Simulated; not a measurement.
# Which is lower?

The two ends of one reaction step of CH$_{8}$FNSi, closed shell (PBE0-D4/def2-TZVP).

A:

```xyz
12
angstrom
Si -1.0111 1.4476 0.3946
C 0.9493 -1.9068 0.2241
H -1.8028 2.6971 0.3575
H -0.1420 1.3240 1.5849
N -0.0424 1.3935 -0.9954
H -0.1302 -1.7707 0.2825
F -2.0789 0.2535 0.5121
H 1.4514 -1.1052 0.7670
H 1.2632 -1.9005 -0.8202
H 1.2203 -2.8623 0.6720
H 0.7062 0.7269 -1.0888
H -0.3830 1.7030 -1.8903
```

B:

```json
{"atom": "Si1", "x (Å)": "0.3194", "y (Å)": "0.7201", "z (Å)": "0.5734"}
{"atom": "C2", "x (Å)": "0.8979", "y (Å)": "-1.0339", "z (Å)": "0.7578"}
{"atom": "H3", "x (Å)": "-0.7071", "y (Å)": "1.0924", "z (Å)": "1.5790"}
{"atom": "H4", "x (Å)": "1.4659", "y (Å)": "1.6655", "z (Å)": "0.7006"}
{"atom": "N5", "x (Å)": "-0.4860", "y (Å)": "0.8757", "z (Å)": "-0.9854"}
{"atom": "H6", "x (Å)": "-1.5369", "y (Å)": "-0.4166", "z (Å)": "-1.0602"}
{"atom": "F7", "x (Å)": "-2.0895", "y (Å)": "-1.2022", "z (Å)": "-1.0493"}
{"atom": "H8", "x (Å)": "1.3546", "y (Å)": "-1.1878", "z (Å)": "1.7384"}
{"atom": "H9", "x (Å)": "1.6446", "y (Å)": "-1.2836", "z (Å)": "-0.0005"}
{"atom": "H10", "x (Å)": "0.0552", "y (Å)": "-1.7200", "z (Å)": "0.6486"}
{"atom": "H11", "x (Å)": "0.1107", "y (Å)": "0.7686", "z (Å)": "-1.7967"}
{"atom": "H12", "x (Å)": "-1.0288", "y (Å)": "1.7217", "z (Å)": "-1.1058"}
```

Computed with an electronic-structure code (basis: def2-TZVPP); correlated methods freeze the cores. B3LYP uses VWN-RPA correlation.

(1) Which structure is lower at CCSD(T), and by how much? (Judge from chemistry; the value comes from the calculation.)

No T1 diagnostic of these runs exceeds 0.011.

Results:

(1) The calculation gives: A, by 1.236 eV (electronic energy, against the other). By their contacts, A is a complex of SiNH₄F ([NH2][SiH2][F]) + CH₄ and B is a complex of CH₇NSi ([CH3][SiH2][NH2]) + HF.

All methods give the same order:

```tsv
method	E(B) − E(A) (eV)
SPW92	0.889
PBE-D4	1.046
BLYP-D4	1.204
r2SCAN-D4	1.211
B97M-V	1.318
PBE0-D4	1.098
B3LYP-D4	1.242
r2SCAN0-D4	1.217
BHLYP-D4	1.331
CAM-B3LYP-D4	1.274
wB97X-V	1.233
wB97M-V	1.235
B2PLYP	1.288
PBE-QIDH	1.176
RPA on PBE	1.258
HF	1.589
MP2	1.225
CCSD	1.284
CCSD(T)	1.236
```

Labels in which every atom is bracketed show which atoms are joined, not bond orders.

For scale, one of the runs: CCSD(T)/def2-TZVPP, 247 basis functions (an equivalent command: `dft run in.yaml --threads 4`). Hardware: 4 CPU threads, shared host. Wall time 100 s; peak host memory 5.2 GiB.
